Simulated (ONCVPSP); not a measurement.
revPBE ONCV dataset for As, scalar-relativistic all-electron reference.

The input file (ONCVPSP 4.0.1):

```
# ATOM AND REFERENCE CONFIGURATION
# atsym  z   nc   nv     iexc    psfile
  As 33.00    6    2  -102130      upf
#
#   n    l    f
    1    0    2.00
    2    0    2.00
    2    1    6.00
    3    0    2.00
    3    1    6.00
    3    2   10.00
    4    0    2.00
    4    1    1.00
#
# PSEUDOPOTENTIAL AND OPTIMIZATION
# lmax
    2
#
#   l,   rc,      ep,       ncon, nbas, qcut
    0    0.65    0.00    3    7   12.00
    1    1.55    0.00    4    9    6.30
    2    1.65    0.06    4    6    5.40
#
# LOCAL POTENTIAL
# lloc, lpopt,  rc(5),   dvloc0
    4    5    0.60   -1.00
#
# VANDERBILT-KLEINMAN-BYLANDER PROJECTORs
# l, nproj, debl
    0    2    1.40
    1    2    2.50
    2    2    0.70
#
# MODEL CORE CHARGE
# icmod, fcfact, rcfact
    0    0.00    0.00
#
# LOG DERIVATIVE ANALYSIS
# epsh1, epsh2, depsh
   -3.00    5.00    0.02
#
# OUTPUT GRID
# rlmax, drl
    6.00    0.01
#
# TEST CONFIGURATIONS
# ncnf
    4
# nvcnf
#   n    l    f
    2
    4    0    2.00
    4    1    3.00
#
    2
    4    0    2.00
    4    1    2.00
#
    2
    4    0    2.00
    4    1    0.00
#
    2
    4    0    1.00
    4    1    0.00
#
```

Command:

```bash
oncvpsp.x < As.dat > As.out
```

The program printed (shortened: citation, most of the input echo, consistency checks and plot data are left out):

```
ONCVPSP  (Optimized Norm-Conservinng Vanderbilt PSeudopotential)
scalar-relativistic version 4.0.1

test_data: must have ncon+3 <= nbas <= ncon+5, l=   2
 for nproj=2
ERROR: test_data found   1 ERROR; stopping
```

The run stopped because the input breaks a rule of the program on the basis size: nbas must lie between ncon + 3 and ncon + 5.

The run took about 0.01 s on one core of a shared server CPU.
